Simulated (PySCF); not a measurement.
H$_{2}$F$_{3}$GeN, singlet, at a GFN2-xTB geometry; HF/6-31G, COSMO(tetrahydrofuran) (PySCF).

Here is a job for PySCF.
```python
from pyscf import gto, scf, solvent

mol = gto.M(
    atom='''
N     1.761906   -0.274078   -0.174265
Ge    0.018887   -0.003139   -0.001140
F    -0.851445   -0.995367   -1.061028
F    -0.375756    1.606810   -0.344185
F    -0.707780   -0.290046    1.522558
H     2.094143   -1.226803   -0.117520
H     2.382976    0.353211    0.317739
''',
    basis='6-31g',
    charge=0,
    spin=0,
    verbose=4,
)

mf = scf.RHF(mol)
mf = mf.PCM()
mf.with_solvent.method = 'COSMO'
mf.with_solvent.eps = 7.4257
mf.kernel()
mf.analyze()
```

### Question
Write the output that PySCF gives for this input, abridged.

### Answer

```
PySCF version 2.14.0

[INPUT] verbose = 4
[INPUT] num. atoms = 7
[INPUT] num. electrons = 68
[INPUT] charge = 0
[INPUT] spin (= nelec alpha-beta = 2S) = 0
[INPUT] symmetry False subgroup None
[INPUT] Mole.unit = angstrom
[INPUT] Symbol           X                Y                Z      unit          X                Y                Z       unit  Magmom
[...]
nuclear repulsion = 448.163133700682
number of shells = 35
number of NR pGTOs = 186
number of NR cGTOs = 67
basis = 6-31g
ecp = {}

******** <class 'pyscf.solvent._attach_solvent.PCMRHF'> ********
method = PCMRHF
initial guess = minao
damping factor = 0
level_shift factor = 0
DIIS = <class 'pyscf.scf.diis.CDIIS'>
diis_start_cycle = 1
diis_space = 8
diis_damp = 0
SCF conv_tol = 1e-09
SCF conv_tol_grad = None
SCF max_cycles = 50
direct_scf = True
direct_scf_tol = 1e-13
******** <class 'pyscf.solvent.pcm.PCM'> (In testing) ********

WARN: PCM is an experimental feature. It is still in testing.
Features and APIs may be changed in the future.

lebedev_order = 29 (302 grids per sphere)
eps = 7.4257
frozen = False
Set gradient conv threshold to 3.16228e-05
Initial guess from minao.
PCM E_diel = -0.000565839300772237
Solvent Energy = -0.000565839300772237
init E= -2428.59661005127
[...]
PCM E_diel = -0.0225137119105724
Solvent Energy = -0.0225137119105724
cycle= 1 E= -2428.91794675479  delta_E= -0.321  |g|= 0.726  |ddm|= 2.61
[...]
PCM E_diel = -0.0166050446603191
Solvent Energy = -0.0166050446603191
cycle= 2 E= -2428.99029876738  delta_E= -0.0724  |g|= 0.454  |ddm|= 0.895
[...]
PCM E_diel = -0.0181999744526605
Solvent Energy = -0.0181999744526605
cycle= 3 E= -2429.02041571229  delta_E= -0.0301  |g|= 0.0347  |ddm|= 0.259
[...]
PCM E_diel = -0.0180674236138378
Solvent Energy = -0.0180674236138378
cycle= 4 E= -2429.02099655929  delta_E= -0.000581  |g|= 0.012  |ddm|= 0.0615
[...]
PCM E_diel = -0.0180493513001389
Solvent Energy = -0.0180493513001389
cycle= 5 E= -2429.02105043518  delta_E= -5.39e-05  |g|= 0.00425  |ddm|= 0.0165
[...]
PCM E_diel = -0.0180368141489028
Solvent Energy = -0.0180368141489028
cycle= 6 E= -2429.02106052477  delta_E= -1.01e-05  |g|= 0.00102  |ddm|= 0.00894
[...]
PCM E_diel = -0.0180288775036868
Solvent Energy = -0.0180288775036868
cycle= 7 E= -2429.0210612179  delta_E= -6.93e-07  |g|= 0.00038  |ddm|= 0.00248
[...]
PCM E_diel = -0.0180254037544131
Solvent Energy = -0.0180254037544131
cycle= 8 E= -2429.02106128082  delta_E= -6.29e-08  |g|= 0.000115  |ddm|= 0.000682
[...]
PCM E_diel = -0.0180234868891347
Solvent Energy = -0.0180234868891347
cycle= 9 E= -2429.02106129126  delta_E= -1.04e-08  |g|= 2.4e-05  |ddm|= 0.000333
[...]
PCM E_diel = -0.0180233125311142
Solvent Energy = -0.0180233125311142
cycle= 10 E= -2429.02106129173  delta_E= -4.68e-10  |g|= 9.99e-06  |ddm|= 7.02e-05
[...]
PCM E_diel = -0.0180233327502238
Solvent Energy = -0.0180233327502238
Extra cycle  E= -2429.02106129177  delta_E= -3.46e-11  |g|= 5.92e-06  |ddm|= 1.32e-05
converged SCF energy = -2429.02106129177
**** SCF Summaries ****
Total Energy =                       -2429.021061291767182
Nuclear Repulsion Energy =             448.163133700681783
One-electron Energy =                -4278.916575000577723
Two-electron Energy =                 1401.750403340878620
Two-electron Coulomb Energy =         1517.086218935156921
DFT Exchange-Correlation Energy =     -115.335815594278301
HOMO-LUMO gap [eV] =                    15.682909619511774
**** MO energy ****
[...]
 ** Mulliken pop on meta-lowdin orthogonal AOs  **
 ** Mulliken pop  **
 ** Mulliken atomic charges  **
charge of    0N =     -0.72216
charge of    1Ge =      1.76076
charge of    2F =     -0.52487
charge of    3F =     -0.52487
charge of    4F =     -0.53416
charge of    5H =      0.27265
charge of    6H =      0.27266
Dipole moment(X, Y, Z, Debye):  4.71152, -1.20734,  1.25683
```
